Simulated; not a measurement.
trans-Ni(OH)2(en)2 (C₄H₁₈N₄NiO₂), relaxed as a triplet with UKS PBE-D4/def2-SVP, starting from the GFN2-xTB geometry. Force threshold 0.03 eV/Å.

Start:

```xyz
29

C     2.157    2.179   -0.725
C     1.117    2.512   -1.799
C    -1.687   -2.701    0.806
C    -1.376   -1.921    2.085
N     1.481    1.680    0.466
N     0.312    1.329   -2.044
N    -1.667   -1.779   -0.315
N    -0.106   -1.222    1.931
Ni   -0.068   -0.022   -0.118
O    -1.633    1.002    0.324
O     1.277   -1.119   -0.941
H    -1.616    1.911    0.022
H     1.161   -2.061   -0.813
H     0.961    2.424    0.923
H     2.151    1.294    1.121
H     2.776    3.069   -0.524
H     2.796    1.376   -1.097
H     0.463    3.313   -1.438
H     1.638    2.875   -2.701
H     0.892    0.580   -2.418
H    -0.455    1.516   -2.680
H    -2.403   -1.082   -0.211
H    -1.772   -2.256   -1.203
H    -2.656   -3.215    0.926
H    -0.916   -3.463    0.646
H    -2.149   -1.163    2.226
H    -1.383   -2.609    2.947
H     0.668   -1.881    1.913
H     0.036   -0.566    2.690
```

```
         step  energy (eV)  largest force component (eV/Å)  SCF passes
            1  -55500.7760                           1.033          25
            2  -55501.2804                           0.760          35
            3  -55501.5073                           1.171          27
            4  -55501.6788                           0.914          26
            5  -55501.7512                           0.278          26
            6  -55501.7813                           0.085          26
            7  -55501.7966                           0.095          26
            8  -55501.8082                           0.133          25
            9  -55501.8229                           0.246          25
           10  -55501.8417                           0.236          25
           11  -55501.8585                           0.246          27
12 (rejected)  -55501.8557                           0.589          27
           13  -55501.8685                           0.128          25
           14  -55501.8712                           0.042          25
           15  -55501.8713                           0.024          17
```

Force components are those of the run's own axes.

End:

```
atom    x (Å)    y (Å)    z (Å)
  C1   1.9070   2.1878  -0.5338
  C2   1.0454   2.1222  -1.7976
  C3  -1.7114  -2.3438   0.6371
  C4  -1.0848  -1.9144   1.9663
  N5   1.1819   1.6200   0.5973
  N6   0.4974   0.7772  -1.9531
  N7  -1.7742  -1.2018  -0.2715
  N8   0.1500  -1.1770   1.7234
 Ni9  -0.0216  -0.0072  -0.0377
 O10  -1.4733   1.3062   0.5802
 O11   1.4599  -1.3105  -0.6037
 H12  -1.7721   1.8105  -0.2023
 H13   1.0379  -2.0546  -1.0771
 H14   0.2493   2.0565   0.8040
 H15   1.7568   1.5703   1.4451
 H16   2.2364   3.2441  -0.3823
 H17   2.8243   1.5800  -0.6937
 H18   0.1999   2.8406  -1.7040
 H19   1.6631   2.4640  -2.6631
 H20   1.2147   0.0065  -1.8777
 H21  -0.0551   0.6762  -2.8109
 H22  -2.2058  -0.3361   0.1508
 H23  -2.2253  -1.4347  -1.1624
 H24  -2.7038  -2.8101   0.8499
 H25  -1.0800  -3.1333   0.1708
 H26  -1.7916  -1.2366   2.4932
 H27  -0.9585  -2.8192   2.6088
 H28   0.8765  -1.6820   1.1576
 H29   0.5570  -0.8009   2.5864
```

By distances, no bond broke or formed. The bond that changes most is N8–Ni9, from 2.38 to 2.12 Å (atoms count from 1). A close non-bonded pair moves further: O10–H14, from 3.02 to 1.89 Å.

No frequencies were taken in this run, so the end may be a saddle point.

Hardware: 2 threads of AMD EPYC 7R13 on a shared host and a share (18 GiB) of an NVIDIA H100 80GB HBM3. Wall time 43 s, peak host memory 0.97 GiB.
